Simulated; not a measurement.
Values are calculated unless marked as measured or tabulated.
All-electron atom: neutral vanadium in [Ar] 3d2.75 4s2 5s0.25 (fractional occupations, a model configuration). Level of theory: scalar-relativistic Kohn-Sham, LDA (Slater exchange, Perdew-Zunger correlation), spin-polarised, spherical densities, finite nucleus; open shells are filled with parallel spins first; Fermi nuclear charge, rms radius 3.6002 fm (a radial shooting solver on a logarithmic mesh with Libxc functionals).

Local quantities along the radius. ELF = 1/(1 + alpha^2) is the electron localisation function; alpha = (tau - tau_W)/tau_unif compares the Pauli kinetic energy density with that of the uniform gas (summed over spins). tau is taken from the large components.

r (bohr)	ELF	alpha
0.002548	1.000	0.01488
0.002966	1.000	0.01506
0.003481	1.000	0.01537
0.004053	1.000	0.01577
0.004718	1.000	0.01631
0.005492	1.000	0.01701
0.006445	1.000	0.01795
0.007503	1.000	0.01911
0.008735	1.000	0.02058
0.01017	1.000	0.02247
0.01184	0.999	0.02493
0.01389	0.999	0.02835
0.01617	0.999	0.03274
0.01883	0.999	0.03873
0.02192	0.998	0.04713
0.02572	0.996	0.05999
0.02995	0.994	0.07835
0.03486	0.989	0.1066
0.04058	0.977	0.1518
0.04725	0.951	0.2265
0.05544	0.885	0.3609
0.06455	0.750	0.5771
0.07514	0.546	0.9114
0.08748	0.362	1.327
0.1027	0.273	1.630
0.1195	0.294	1.548
0.1391	0.414	1.191
0.162	0.591	0.8310
0.1886	0.739	0.5943
0.2213	0.821	0.4675
0.2576	0.841	0.4355
0.2999	0.799	0.5014
0.3491	0.631	0.7646
0.4097	0.304	1.514
0.4769	0.144	2.435
0.5552	0.187	2.083
0.6464	0.447	1.111
0.7525	0.715	0.6317
0.883	0.810	0.4843
1.028	0.803	0.4945
1.197	0.724	0.6174
1.393	0.549	0.9064
1.635	0.311	1.488
1.903	0.181	2.129
2.216	0.179	2.139
2.58	0.310	1.492
3.003	0.552	0.9015
3.524	0.747	0.5816
4.103	0.784	0.5254
4.776	0.550	0.9053
5.56	0.104	2.934
6.525	0.015	8.179
7.596	0.025	6.292
8.843	0.265	1.665
10.29	0.908	0.3182
11.98	0.997	0.05721
14.06	1.000	0.009194
16.37	1.000	0.001567
19.06	1.000	0.0002508
22.19	1.000	0.00003604
26.04	1.000	3.884e-06

On this mesh the ELF has minima near r = 0.10, 0.48, 2.2, 6.5 bohr, which separate the shells, and maxima near 0.26 (0.84), 0.88 (0.81), 4.1 (0.78).

The calculation behind this took 0.16 s of wall time on one thread of Arm Neoverse V2. The host was shared with other jobs, which can slow a run.
